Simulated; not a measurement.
Isoelectronic series with 36 electrons, all held in the configuration [Kr], which need not be the ground one along the series. Calculated with a radial shooting solver on a logarithmic mesh with Libxc functionals: Dirac Kohn-Sham, PBEsol, spin-unpolarised, spherical densities, finite nucleus; Fermi nuclear charge, rms radius of each element as measured or else 0.836 A^(1/3) + 0.57 fm. Total energies (hartree) and mean radii <r> (bohr):

| ion | E (hartree) | 4p3/2 | 4p1/2 | 4s1/2 |
|---|---|---|---|---|
| Po48+ | -20606.0964 | 0.3521 | 0.3292 | 0.3338 |
| U56+ | -25607.1759 | 0.3107 | 0.2856 | 0.2909 |
| Fm64+ | -31380.3600 | 0.2775 | 0.2499 | 0.2556 |
| Hs72+ | -38069.7145 | 0.2503 | 0.2197 | 0.2256 |
| Lv80+ | -45892.9379 | 0.2275 | 0.1933 | 0.1995 |

Timing: 5 timed runs behind this needed 0.08 to 0.09 s of wall time each (median 0.09 s), on one thread (processor not recorded).
